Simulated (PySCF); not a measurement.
Species: thionyl aniline, C6H5NOS.
SMILES: `O=S=Nc1ccccc1`

Torsions of this conformer, `[O:1]=[S:2]=[N:3][c:4]1[cH:5][cH:6][cH:7][cH:8][cH:9]1`: S2–N3–C4–C5 179°.

The closed-shell ground state was solved at several levels (PySCF, density fitting, gas phase, non-relativistic). The structure is a single PBE0-D3(BJ)/def2-SVP conformer in the gas phase; no vibrational or solvent corrections.

| level | basis functions | total energy (Eh) | HOMO (eV) | LUMO (eV) | gap (eV) | dipole (D) |
| --- | --- | --- | --- | --- | --- | --- |
| PBE/pcSseg-1 | 185 | -759.1299 | -6.27 | -3.60 | 2.67 | 2.31 |
| PBE0/pcSseg-1 | 185 | -759.1526 | -7.19 | -2.94 | 4.25 | 2.35 |

What might B3LYP/def2-SVPD (230 basis functions) give for the same quantities?

Total energy -759.4199 Eh, HOMO -7.05 eV, LUMO -3.17 eV, gap 3.88 eV, dipole 2.65 D.

Over all these levels, which gives the widest orbital gap and which the narrowest?

PBE0/pcSseg-1 (global hybrid, 25 % exact exchange) has the widest, 4.25 eV, and PBE/pcSseg-1 (GGA) the narrowest, 2.67 eV. The two share the basis. From the narrowest to the widest the HOMO moves by -0.92 eV and the LUMO by +0.66 eV.

How far do the dipole and the HOMO energy spread over the levels?

The dipole runs from 2.31 to 2.65 D (mean 2.44 D) and the HOMO from -7.19 to -6.27 eV.

Wall times with 14 atoms in the input: PBE0/pcSseg-1 NMR shielding, 22 s; PBE/pcSseg-1 NMR shielding, 31 s; TDDFT B3LYP/def2-SVPD, 63 s. They ran on one thread (processor not recorded). This isn't a like-for-like benchmark.
